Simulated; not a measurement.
The dubnium anion Db- inside a hard spherical wall (all orbitals vanish at R), configuration held at [Rn] 5f14 6d4 7s2 and not refilled when levels cross. Method: scalar-relativistic Kohn-Sham, PBE, spin-polarised, spherical densities, point nucleus; open shells are filled with parallel spins first (spin-orbit coupling, left out, can overturn this in heavy ions); computed with a radial shooting solver on a logarithmic mesh with Libxc functionals. Eigenvalues in eV for spin up, with the zero of energy where the potential of the charges vanishes at infinity; a dash marks a level that is unbound or too diffuse for the functional's potential to be trusted. A positive occupied level is held by the wall or, in an anion where self-interaction has pushed it up, behind a barrier. The pressure on the wall is -dE/dV.

R (bohr)  E (hartree)  kinetic (hartree)    e(6p)    e(5f)   e(7s)   e(6d)  e(7p, empty)  e(7d, empty)  pressure (GPa)
12        -39519.6767          50229.090  -30.675  -16.790  -1.409   2.362         2.831         5.095          0.0270
10        -39519.6708          50229.109  -30.270  -16.376  -1.126   2.702         3.362         6.783           0.118
7         -39519.6145          50229.361  -28.334  -14.382   0.273   4.346         5.820        13.089            2.43
6         -39519.5306          50229.724  -26.587  -12.555   1.701   5.883         8.235        18.254            8.47
5         -39519.3031          50230.630  -23.486   -9.241   4.772   8.832        13.347        27.927            34.6
3.5       -39517.6768          50236.798  -13.223    2.313  20.992  20.993        39.253        68.258             499
2         -39493.1353          50330.567   48.626   63.525  172.68  106.99        237.92        313.31           35600
1.5       -39422.6274          50576.710   179.99   156.83  472.18  278.32        589.20        704.38          296000

Cost: 8 timed runs behind this needed 0.39 to 0.5 s of wall time each (median 0.43 s), on one thread (processor not recorded).
